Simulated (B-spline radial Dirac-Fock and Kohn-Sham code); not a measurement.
# Form factor and incoherent scattering function of Md³²⁺

System: the Md³²⁺ ion, [Xe] 4f14 5d1.

Level of theory: Dirac-Fock orbitals of the configuration average with a finite nucleus; a radial B-spline solver. f₀ is the Fourier transform of the spherical electron density, S the Waller-Hartree incoherent function, and s = sin θ/λ.

| s (Å⁻¹) | f₀ | S |
| --- | --- | --- |
| 0 | 69.000 | 0.000 |
| 0.05 | 68.874 | 0.107 |
| 0.1 | 68.498 | 0.425 |
| 0.15 | 67.880 | 0.938 |
| 0.2 | 67.033 | 1.627 |
| 0.25 | 65.974 | 2.465 |
| 0.3 | 64.724 | 3.424 |
| 0.35 | 63.305 | 4.474 |
| 0.4 | 61.743 | 5.589 |
| 0.45 | 60.066 | 6.746 |
| 0.5 | 58.298 | 7.927 |
| 0.6 | 54.595 | 10.306 |
| 0.7 | 50.823 | 12.663 |
| 0.8 | 47.131 | 14.966 |
| 0.9 | 43.625 | 17.194 |
| 1 | 40.367 | 19.322 |
| 1.1 | 37.384 | 21.326 |
| 1.2 | 34.676 | 23.191 |
| 1.4 | 30.012 | 26.514 |
| 1.6 | 26.191 | 29.418 |
| 1.8 | 23.052 | 32.060 |
| 2 | 20.490 | 34.530 |
| 2.5 | 16.119 | 40.141 |
| 3 | 13.642 | 44.955 |
| 3.5 | 11.915 | 48.807 |
| 4 | 10.371 | 51.755 |
| 5 | 7.696 | 55.884 |
| 6 | 5.981 | 58.745 |

f₀ starts at the number of electrons, 69, and has fallen to half at s ≈ 1.21 Å⁻¹. The sum of ⟨r²⟩ over the electrons is 6.859 bohr².

Values without a named source are computed, but for edge energies of neutral atoms, which are taken from tables.
